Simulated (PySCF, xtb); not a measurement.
Al(Cl)(OH)2(NH3) (AlClH₅NO₂), SMILES N.[OH][Al]([OH])[Cl] (of its parts, which are bonded in the computed structure), neutral, multiplicity 1. Other conformers were not sampled.

Harmonic wavenumbers (cm⁻¹) from GFN2-xTB run with xtb at its own minimum, in rising order: 97, 99, 118, 162, 184, 219, 235, 292, 347, 348, 389, 417, 443, 493, 772, 904, 1184, 1481, 1484, 3424, 3436, 3439, 3833, 3834.

Q: What does PySCF with r2SCAN-D4/def2-SVP give at its own minimum? (Estimate from the structure and the level; the computed values follow.)

A: 32, 119, 150, 177, 204, 215, 254, 272, 451, 504, 561, 610, 654, 658, 775, 901, 1187, 1615, 1618, 3457, 3591, 3599, 3952, 3954. Paired by order, the mean absolute difference is 86 cm⁻¹ and the zero-point energies are 39.5 and 42.2 kcal/mol.
